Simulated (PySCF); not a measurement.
A species of formula C5H6F2O has this rotational fingerprint, computed with PySCF 2.14.0, PBE0-D3(BJ)/def2-SVP geometry optimisation, gas phase:

```
Rotational constants : A = 5493, B = 861.3, C = 817.5 MHz
Dipole components    : |μa| = 0.39 D, |μb| = 1.54 D, |μc| = 1.48 D
Inertial defect      : -60.61 u·Å²
κ                    : -0.98
```

Question: Which candidate fits, each taken in the one conformer that was computed?
A. `[CH2:1]=[C:2]1[CH2:3][C@@H:4]1[O:5][CH:6]([F:7])[F:8]` with C3–C4–O5–C6 -149°, C4–O5–C6–F7 78°
B. `[F:1][CH2:2][C:3]1=[CH:4][CH2:5][O:6][C@H:7]1[F:8]` with F1–C2–C3–C4 3°
C. `[CH2:1]=[CH:2]/[CH:3]=[CH:4]\[O:5][CH:6]([F:7])[F:8]` with C1–C2–C3–C4 179°, C3–C4–O5–C6 165°, C4–O5–C6–F7 166°
D. `[F:1][CH:2]([F:3])/[CH:4]=[CH:5]\[C@@H:6]1[CH2:7][O:8]1` with F1–C2–C4–C5 157°, C4–C5–C6–C7 61°
E. `[CH2:1]=[CH:2]/[CH:3]=[CH:4]/[O:5][CH:6]([F:7])[F:8]` with C1–C2–C3–C4 -179°, C3–C4–O5–C6 -16°, C4–O5–C6–F7 -167°

Answer: C. It is C=C/C=C\OC(F)F, a near-prolate asymmetric top, point group C1. The candidates at the same level (rigid rotor, commonest isotopes):

```json
{"SMILES": "C=C/C=C\\OC(F)F", "A (MHz)": "5493", "B (MHz)": "861.3", "C (MHz)": "817.5", "μa (D)": "0.39", "μb (D)": "1.54", "μc (D)": "1.48", "Δ (u·Å²)": "-60.61", "point group": "C1", "rotor": "near-prolate asymmetric top"}
{"SMILES": "C=C/C=C/OC(F)F", "A (MHz)": "5842", "B (MHz)": "898.4", "C (MHz)": "814.5", "μa (D)": "1.55", "μb (D)": "0.33", "μc (D)": "1.06", "Δ (u·Å²)": "-28.58", "point group": "C1", "rotor": "near-prolate asymmetric top"}
{"SMILES": "FC(F)/C=C\\[C@@H]1CO1", "A (MHz)": "3888", "B (MHz)": "1359", "C (MHz)": "1190", "μa (D)": "2.77", "μb (D)": "1.51", "μc (D)": "0.98", "Δ (u·Å²)": "-77.23", "point group": "C1", "rotor": "asymmetric top"}
{"SMILES": "FCC1=CCO[C@H]1F", "A (MHz)": "3477", "B (MHz)": "1575", "C (MHz)": "1173", "μa (D)": "0.53", "μb (D)": "1.02", "μc (D)": "0.79", "Δ (u·Å²)": "-35.28", "point group": "C1", "rotor": "asymmetric top"}
{"SMILES": "C=C1C[C@@H]1OC(F)F", "A (MHz)": "4069", "B (MHz)": "1393", "C (MHz)": "1100", "μa (D)": "1.99", "μb (D)": "0.31", "μc (D)": "1.68", "Δ (u·Å²)": "-27.46", "point group": "C1", "rotor": "asymmetric top"}
```

`FC(F)/C=C\[C@@H]1CO1` has B 58 % too high; `FCC1=CCO[C@H]1F` has B 83 % too high; `C=C/C=C/OC(F)F` has A 6 % too high; `C=C1C[C@@H]1OC(F)F` has B 62 % too high. No structure here is proved a minimum.

Timing: 5 timed runs behind this (PBE0-D3(BJ)/def2-SVP geometry optimisation; inputs of 14 atoms) needed 48 to 84 s of wall time each (median 73 s), on one thread (processor not recorded).
